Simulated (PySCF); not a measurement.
# Computed data sheet: MoOMe4 (`[CH3][Mo]([CH3])([CH3])([CH3])=[O]`)

MoOMe4, C₄H₁₂MoO (singlet state).
Bonds: Mo1–O2, Mo1–C3, Mo1–C7, Mo1–C11, Mo1–C15. Hydrogens: H4, H5, H6 on C3; H8, H9, H10 on C7; H12, H13, H14 on C11; H16, H17, H18 on C15.

From PBE0-D3(BJ)/def2-SVP geometry optimisation, gas phase, def2 core potentials past Kr (PySCF):

- Rotational constants A, B, C: 2.497, 2.230, 1.866 GHz

From CAM-B3LYP/def2-SVPD ground state and vertical TDDFT (core frozen in the response) (PySCF):

- Dipole moment: 2.60 D
- HOMO energy: -8.78 eV
- LUMO energy: -1.79 eV
- HOMO–LUMO gap: 6.99 eV
- Lowest singlet excitation: 2.92 eV (424 nm, f = 0.004)
- Lowest triplet excitation (Tamm–Dancoff): 2.50 eV
- Static isotropic polarisability: 101.7 au

B3LYP/pcSseg-1 (def2-TZVP on Mo) ground state and GIAO shieldings (PySCF):

* 13C chemical shifts (computed TMS as zero) by class: 51.5 (C3/C7/C11/C15) ppm
* 1H chemical shifts (computed TMS as zero) by class: 1.55 (H4/H5/H6/H8/H9/H10/H12/H13/H14/H16/H17/H18) ppm

Monoisotopic mass from the formula: 173.9942 u.

The vertical singlet–triplet gap S1 − T1 is 0.42 eV (TDDFT singlet less Tamm–Dancoff triplet; S1: HOMO→LUMO, weight 0.97; T1: HOMO−1→LUMO, weight 0.90). In wavenumbers S1 is 23600 cm⁻¹ (1 eV = 8065.54 cm⁻¹). 2 of the 10 computed singlets lie in the visible range (750 to 380 nm, 1.65 to 3.26 eV), with an oscillator strength of 0.009 in sum. With B = h/(8π²I), that is 505.379 GHz u Å² over I, the principal moments of inertia are 202.4, 226.6 and 270.8 u Å² (most abundant isotopes). The rotational constants make it an asymmetric top with κ = (2B − A − C)/(A − C) = 0.15, nearer the oblate limit (+1). The polarisability is 15.07 Å³ as a volume (1 au = 0.148185 Å³). The largest Löwdin shares of the HOMO are 0.21 on Mo1, 0.17 on C15, 0.15 on C3 and 0.10 on C7. The dipole matches unit charges of opposite sign 0.54 Å apart (1 e·Å = 4.8032 D).

Atoms past krypton carry effective core potentials; spin–orbit coupling is left out. Atoms bound to Mo lack the heavy atom's spin–orbit term in their shielding, so their NMR values are less reliable. NMR classes are plain means over equivalent atoms (diastereotopic ones count apart unless rotation or inversion swaps them), as if these changed places fast; in this geometry the members of some classes differ.

Wall times with 18 atoms in the input: B3LYP/pcSseg-1 Mo:def2-TZVP NMR shielding, 72 s; TDDFT CAM-B3LYP/def2-SVPD, 2.8 min; PBE0-D3(BJ)/def2-SVP geometry optimisation, 9.1 min. They ran on one thread of Intel Xeon at 2.5 GHz. This isn't a like-for-like benchmark. The hosts were shared, so the times are rough.
